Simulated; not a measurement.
Reactions of C3H6S, SMILES `CCC=S`.

Isolated molecules relaxed with PBE0-D4/def2-TZVP; ΔE leaves out vibrations. CCSD(T)/CBS adds triple-zeta CCSD(T) − MP2 to the extrapolated MP2 energy (def2 sets, frozen cores). This one scheme is used for every species, atoms too. Functionals use def2-TZVPP. B3LYP here is the variant with VWN-RPA as its local correlation; programs differ in this. No spin–orbit coupling; open shells (•) take unrestricted orbitals. Spin–orbit coupling would lower the free atoms: a little for C, S. Elements past krypton have def2 core potentials. For Sn, V, Zr outer-core shells are correlated without core-valence functions, so the limit isn't a true one: a few kJ/mol of doubt a bond, and 10 to 20 or more in all where bonds break to atoms. Scalar relativity is left out up to krypton. One conformer a species, not always the lowest.

```tsv
reaction	B2PLYP (kJ/mol)	r2SCAN-D4 (kJ/mol)	B3LYP-D4 (kJ/mol)
`CCC=S` + `[NH]=[V]([F])([F])[F]` → `C[N]=[V]([F])([F])[F]` + `CC=S`	-23	-17	-19
`CCC=S` + `NB(O)Cl` → `NB(Cl)OC=S` + `CC`	14	9	10
`CCC=S` + H₂ → `CC=S` + CH₄	-75	-71	-72
`CCC=S` → `CC=S` + `[CH2]` (triplet)	425	411	426
`CCC=S` + `BNC` → `CNBC=S` + `CC`	-27	-29	-30
`CCC=S` → 3 C• + 6 H• + S•	3814	3862	3852
`CCC=S` → `C/C=C/S`	1	-4	-3
`CCC=S` → `C=CCS`	17	15	13
`CCC=S` + `CC[O][Zr]([OH])([OH])[O]CC` → `CC[O][Zr]([OH])([O]CC)[O]CC` + `C=S`	56	60	53
`CCC=S` + `[NH2][SnH3]` → `CC[NH][SnH3]` + `C=S`	61	66	60
```

**Question.** Give the CCSD(T)/CBS values in the same order. (An estimate is asked.)

**Answer.** The calculation gave: -13, 24, -67, 436, -28, 3848, 3, 14, 58, 58 kJ/mol.

Largest T1 diagnostic: 0.029, for `[NH]=[V]([F])([F])[F]`, so its coupled-cluster energy is less sure.

Wall-clock times of runs on species here (2 to 27 atoms): PBE0-D4/def2-TZVPP single point (19 runs), 0.05 to 14 s each on 2 to 11 threads, plus one NVIDIA H100 GPU for 2 of the runs; PBE0-D4/def2-TZVP vibrational analysis (16 runs), 0.15 s to 3.5 min each on 2 to 8 threads. They ran on various AMD EPYC, Arm Neoverse and Intel Xeon processors (where recorded). Some hosts and some GPUs were shared, so the times are rough. The program was a development build.
